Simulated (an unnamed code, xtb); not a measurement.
One start, two levels: GeF(CH3)3, start shape: seesaw, trans C/F.

```xyz
14

Ge     0.6825     0.0054     0.4133
F      1.2141     1.1322     1.5993
C      0.0938    -1.2425    -0.9002
H     -0.0729    -0.7249    -1.8449
H      0.8534    -2.0121    -1.0372
H     -0.8365    -1.7055    -0.5711
C      0.5819     1.4068    -0.8731
H      0.8802     2.3475    -0.4104
H      1.2489     1.1847    -1.7061
H     -0.4410     1.4913    -1.2400
C     -0.8339    -0.4111     1.4886
H     -1.4410    -1.1637     0.9855
H     -0.5016    -0.7977     2.4520
H     -1.4279     0.4895     1.6443
```
Charge 0, spin multiplicity 1.

With GFN2-xTB (xtb) the first stationary point (minimum) lies 279.8 kJ/mol below the start; the intended bonds are there, in a shape that is four-coordinate with largest angles of 115° and 115°; point group C3v.

Problem. What does PBE0/def2-TZVP, restricted as run in the unnamed code give from the same start?

Solution. The same connectivity: the first stationary point (minimum) lies 334.7 kJ/mol below the start; the intended bonds are there, in a shape that is tetrahedral; point group C3v.
Bonds (Å): Ge1–F2 1.759, Ge1–C3 1.944, Ge1–C7 1.944, Ge1–C11 1.944, C3–H4 1.091, C3–H5 1.091, C3–H6 1.092, C7–H8 1.091, C7–H9 1.091, C7–H10 1.092, C11–H12 1.092, C11–H13 1.091, C11–H14 1.091; angles (°): F2–Ge1–C3 105.1, F2–Ge1–C7 105.1, F2–Ge1–C11 105.1, C3–Ge1–C7 113.5, C3–Ge1–C11 113.5, C7–Ge1–C11 113.5, Ge1–C3–H4 110.1, Ge1–C3–H5 110.1, Ge1–C3–H6 110.7, H4–C3–H5 108.7, H4–C3–H6 108.6, H5–C3–H6 108.6, Ge1–C7–H8 110.1, Ge1–C7–H9 110.1 (the first ones only).  Bonds are judged by distance (1.2 times the sum of covalent radii, 1.32 for bridging hydrogen, 1.5 where pieces are held stiffly; atoms across a flat four-ring of two O, N, S or halogen bridges, and doubly bridged s-block atoms, are not joined).
